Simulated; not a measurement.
All-electron atom: Pb+ in [Xe] 4f14 5d10 6s1 6p1 7p1 (not the ground configuration). Calculated with a radial shooting solver on a logarithmic mesh with Libxc functionals: Dirac Kohn-Sham, PBE, spin-unpolarised, spherical densities, point nucleus; open shells are shared between the two j in proportion to 2j + 1.

Normalised radial functions P(r) = r R(r) (large component), r in bohr:

```
   r/bohr * 5d5/2 (the largest magnitude, 0.983, reaches the edge; | marks zero)
 0.003787                             *
 0.004479                             *
 0.005299                             *
 0.006268                             *
 0.007356                             *
 0.008701                             *
  0.01029                             *
  0.01218                             *
  0.01429                             *
   0.0169                             *
  0.01999                             |*
  0.02365                             |*
  0.02798                             | *
  0.03283                             | *
  0.03884                             |  *
  0.04595                             |   *
  0.05435                             |    *
  0.06378                             |      *
  0.07545                             |       *
  0.08925                             |        *
   0.1056                             |        *
   0.1239                             |       *
   0.1466                             |     *
   0.1734                             | *
   0.2051                          *  |
   0.2407                     *       |
   0.2847                 *           |
   0.3368               *             |
   0.3984                  *          |
   0.4675                       *     |
   0.5531                             | *
   0.6542                             |           *
   0.7739                             |                   *
   0.9155                             |                        *
    1.074                             |                          *
    1.271                             |                         *
    1.503                             |                     *
    1.778                             |                *
    2.087                             |           *
    2.469                             |      *
     2.92                             |   *
    3.455                             | *
    4.054                             |*
    4.796                             *
    5.673                             *
    6.711                             *
    7.875                             *
    9.316                             *
    11.02                             *
    13.04                             *
     15.3                             *
     18.1                             *
    21.41                             *
```

5d5/2: eigenvalue -33.905 eV, 2 radial nodes at r = 0.185, 0.529 bohr, <r> = 1.31 bohr, 90 % of the charge inside 1.97 bohr.

Cost: the run behind this took 0.18 s on one thread (processor not recorded).
